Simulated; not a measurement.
`C[CH](C)[AlH][SH]` + dimethylamine → `C[N](C)[AlH][SH]` + propane  (ligand exchange at the Al–C bond)

Gas-phase electronic energies from the program, PBE0-D4/def2-TZVP geometries. CCSD(T)/CBS adds triple-zeta CCSD(T) − MP2 to the extrapolated MP2 energy (def2 sets, frozen cores). DFT in def2-TZVPP. Each species was taken in one conformer, which may not be the lowest.

`C[CH](C)[AlH][SH]`:

Z-matrix (Å, degrees):
```
C
C 1 1.532
H 1 1.096 2 111.1
H 1 1.095 2 111.6 3 -119.0
H 1 1.094 2 112.5 3 120.3
C 2 1.525 1 111.3 3 57.6
Al 2 1.967 1 110.0 3 -174.0
H 2 1.101 1 107.3 3 -60.5
H 6 1.097 2 111.3 1 -55.9
H 6 1.095 2 111.5 1 63.2
H 6 1.094 2 112.4 1 -176.2
S 7 2.189 2 121.4 1 -124.0
H 7 1.585 2 123.1 1 54.9
H 12 1.345 7 93.8 2 -0.8
```

`CNC`:

Z-matrix (Å, degrees):
```
C
N 1 1.445
H 1 1.094 2 109.4
H 1 1.092 2 110.0 3 117.9
H 1 1.104 2 114.0 3 -120.2
C 2 1.445 1 112.8 3 65.3
H 2 1.011 1 109.8 3 -171.9
H 6 1.104 2 114.0 1 54.9
H 6 1.094 2 109.4 1 -65.3
H 6 1.092 2 110.0 1 176.8
```

`C[N](C)[AlH][SH]`:

Cartesian coordinates in Å:
```
C -0.445 0.945 0.857
N 0.196 -0.089 0.087
C 1.405 -0.567 0.718
Al -0.350 -0.762 -1.457
S -2.174 -0.070 -2.453
H -0.723 0.589 1.859
H 0.213 1.815 0.992
H -1.357 1.296 0.369
H 1.201 -0.985 1.714
H 2.139 0.241 0.847
H 1.874 -1.350 0.118
H 0.501 -1.899 -2.141
H -2.481 0.836 -1.509
```

`CCC`:

Z-matrix (Å, degrees):
```
C
C 1 1.519
H 1 1.094 2 111.1
H 1 1.094 2 111.1 3 119.5
H 1 1.093 2 111.7 3 -120.3
C 2 1.519 1 112.7 3 -59.7
H 2 1.095 1 109.5 3 178.2
H 2 1.095 1 109.5 3 62.4
H 6 1.094 2 111.0 1 59.7
H 6 1.093 2 111.7 1 -180.0
H 6 1.094 2 111.1 1 -59.7
```

| level | ΔE (eV) |
| --- | --- |
| PBE0-D4 | -1.08 |
| r2SCANh | -1.14 |

Q: What does CCSD(T)/CBS give? (Best estimate.)

A: Computed: -1.14 eV. The listed levels differ from it by 0.06, 0.00 eV.

Largest T1 diagnostic among the species: 0.012.

Leaving LDA and LC-ωPBE aside and taking each functional with its dispersion term where it has one, the values, not all of them listed here, spread over 0.12 eV, from BHLYP-D4 to revPBE-D4. LDA lies −0.04 eV from PBE without D4. At CCSD(T), def2-SVP lies −0.04 eV from the extrapolated value and def2-TZVPP −0.02 eV. From BLYP to BHLYP (50 % exact exchange), in def2-TZVPP and without D4, ΔE moves by −0.04 eV.

CCSD(T)/CBS has its own doubt, a few kJ/mol and more with outer-core shells, so smaller differences from it don't rank the levels.

Wall times of runs on species here (10 to 14 atoms): revPBE-D4/def2-TZVPP single point (4 runs), 1.4 to 12 s each on 2 to 4 threads, plus one NVIDIA H100 GPU for one of the runs; BHLYP-D4/def2-TZVPP single point (4 runs), 1.7 to 4.9 s each on 2 to 4 threads, plus one NVIDIA H100 GPU for one of the runs; CCSD(T)/def2-SVP single point (4 runs), 1.4 to 18 s each on 2 to 4 threads; PBE0-D4/def2-TZVP vibrational analysis (3 runs), 67 s to 4.6 min each on 2 to 4 threads. They ran on AMD EPYC 7R13 or Arm Neoverse V1 (where recorded). Some hosts and some GPUs were shared with other jobs. The program was a development build.
